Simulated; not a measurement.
`C=C[SiH](Cl)/C=C\[SiH](Cl)Cl` + `[NH2][GeH2][Cl]` → `[Cl][GeH2][NH][SiH](Cl)Cl` + `C=C[SiH](Cl)C=C`  (ligand exchange at the Si–C bond)

Computed with an electronic-structure code on PBE0-D4/def2-TZVP structures; ΔE is electronic, products minus reactants. CCSD(T)/CBS adds triple-zeta CCSD(T) − MP2 to the extrapolated MP2 energy (def2 sets, frozen cores). Functionals use def2-TZVPP. B3LYP here is the variant with VWN-RPA as its local correlation; programs differ in this. For Ge outer-core shells are correlated without core-valence functions, which leaves a few kJ/mol of doubt a bond. Scalar relativity is left out up to krypton. One conformer a species, not always the lowest.

`C=C[SiH](Cl)/C=C\[SiH](Cl)Cl`:

Cartesian coordinates in Å:
```
C -0.211 1.277 1.746
C -0.944 1.612 0.687
Si -0.422 1.300 -1.061
Cl -1.995 0.433 -2.080
C 1.091 0.209 -1.152
C 1.228 -1.041 -0.697
Si -0.061 -2.075 0.141
Cl 0.606 -2.508 2.031
Cl -0.242 -3.828 -0.896
H -0.535 1.488 2.760
H 0.746 0.772 1.647
H -1.896 2.116 0.851
H -0.129 2.567 -1.773
H 1.960 0.665 -1.630
H 2.192 -1.538 -0.825
H -1.387 -1.449 0.250
```

`[NH2][GeH2][Cl]`:

```xyz
7

N    -0.870   -0.248    0.783
Ge    0.214    0.262   -0.584
Cl    2.296   -0.277   -0.256
H    -0.679    0.199    1.669
H    -0.936   -1.246    0.925
H     0.189    1.789   -0.686
H    -0.214   -0.479   -1.852
```

`[Cl][GeH2][NH][SiH](Cl)Cl`:

```xyz
10

Cl   -1.925   -1.337   -1.767
Ge   -1.605   -0.287    0.091
N    -0.056    0.683   -0.014
Si    1.562    0.161   -0.014
Cl    2.672    1.294    1.280
Cl    1.575   -1.790    0.583
H    -1.509   -1.344    1.185
H    -2.750    0.718    0.241
H    -0.204    1.651   -0.267
H     2.241    0.251   -1.318
```

`C=C[SiH](Cl)C=C`:

Cartesian coordinates in Å:
```
C -2.018 -0.030 1.166
C -1.113 0.619 0.437
Si -0.288 -0.167 -1.020
Cl -0.624 0.975 -2.711
C 1.546 -0.297 -0.789
C 2.137 -0.081 0.383
H -2.319 -1.047 0.929
H -2.503 0.422 2.027
H -0.854 1.640 0.712
H -0.908 -1.492 -1.271
H 2.163 -0.567 -1.644
H 1.569 0.192 1.268
H 3.212 -0.168 0.513
```

**Question.** Is it downhill or uphill in electronic energy at CCSD(T)/CBS, and by how much? (Best estimate.)

**Answer.** The calculation gave: Downhill: ΔE = -0.76 eV.

**Question.** What do these levels give: r2SCAN-D4, PBE0-D4, B3LYP-D4, ωB97X-V, ωB97M-V, PBE0, B3LYP, HF/def2-TZVPP, SCS-MP2/def2-TZVPP, MP2/def2-QZVPP, SCS-MP2/def2-QZVPP, MP2/CBS(def2)? (Best estimate.)

**Answer.** The program gave: r2SCAN-D4 -0.71, PBE0-D4 -0.67, B3LYP-D4 -0.70, ωB97X-V -0.74, ωB97M-V -0.74, PBE0 -0.73, B3LYP -0.80, HF/def2-TZVPP -0.98, SCS-MP2/def2-TZVPP -0.79, MP2/def2-QZVPP -0.76, SCS-MP2/def2-QZVPP -0.79, MP2/CBS(def2) -0.76 eV.

Largest T1 diagnostic among the species: 0.011.

The D4 term adds +0.10 eV with B3LYP and +0.06 eV with PBE0; it sums over pairs of atoms, weighted by their polarisabilities, and B3LYP, whose exchange is more repulsive, gets the larger term. In def2-TZVPP, CCSD(T) changes the Hartree–Fock value by +0.22 eV (the triples alone add +0.04 eV) and MP2 changes it by +0.22 eV.

Wall times of runs on species here (7 to 16 atoms): PBE0-D4/def2-TZVPP single point (4 runs), 2.4 to 21 s each on 2 threads, plus one NVIDIA H100 GPU for 3 of the runs; r2SCAN-D4/def2-TZVPP single point (4 runs), 2.4 to 18 s each on 2 threads, plus one NVIDIA H100 GPU for 3 of the runs; wB97M-V/def2-TZVPP single point (4 runs), 3.7 to 18 s each on 2 threads, plus one NVIDIA H100 GPU for 3 of the runs; MP2/def2-QZVPP single point (4 runs), 4.3 to 27 s each on 2 threads, plus one NVIDIA H100 GPU for 3 of the runs; PBE0-D4/def2-TZVP relaxation (4 runs), 17 to 49 s each on 2 threads, plus one NVIDIA H100 GPU for 3 of the runs; PBE0-D4/def2-TZVP vibrational analysis (2 runs), 70 s to 4.5 min each on 2 threads, plus one NVIDIA H100 GPU for one of the runs. The processor was AMD EPYC 7R13 (where recorded). Some hosts and some GPUs were shared, and the program was a development build.
